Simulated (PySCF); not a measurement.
PW91 on Po⁻ (polonium, charge -1), [Xe] 4f14 5d10 6s2 6p5, 2P determinant. Calculation: PySCF 2.14, in aug-cc-pVTZ-PP with one added diffuse shell each of d, f type with ECP60MDF (6s5p5d3f, 67 functions); a scalar-relativistic core potential.

```
cycle= 1 E= -237.975050789897  delta_E= -0.0117  |g|= 0.0174  |ddm|= 0.54
cycle= 2 E= -237.974966682146  delta_E= 8.41e-05  |g|= 0.0229  |ddm|= 0.101
cycle= 3 E= -237.975326253693  delta_E= -0.00036  |g|= 0.00192  |ddm|= 0.0544
cycle= 4 E= -237.975328482896  delta_E= -2.23e-06  |g|= 0.000183  |ddm|= 0.00346
cycle= 5 E= -237.975328534114  delta_E= -5.12e-08  |g|= 5.68e-05  |ddm|= 0.0011
cycle= 6 E= -237.97532853874  delta_E= -4.63e-09  |g|= 1.13e-05  |ddm|= 0.000246
cycle= 7 E= -237.975328538875  delta_E= -1.35e-10  |g|= 7.2e-07  |ddm|= 3.66e-05
converged SCF energy = -237.975328538875  <S^2> = 0.75351569  2S+1 = 2.0035126
```

Highest occupied orbital energy: 0.727 eV; ⟨L²⟩ = 2.03; populations by l: s 4.00, p 11.00, d 10.00, f 0.00.

(1) Can this result be used?

Results:

(1) With care. The run converged. Energies and moments cover only the electrons outside the core potential. Spin-orbit coupling, absent here, splits the open shell strongly. At PW91 the highest occupied level has a positive energy, so only the finite basis holds that electron; in a semilocal or global hybrid functional this comes from self-interaction and does not mean that the real anion is unbound.
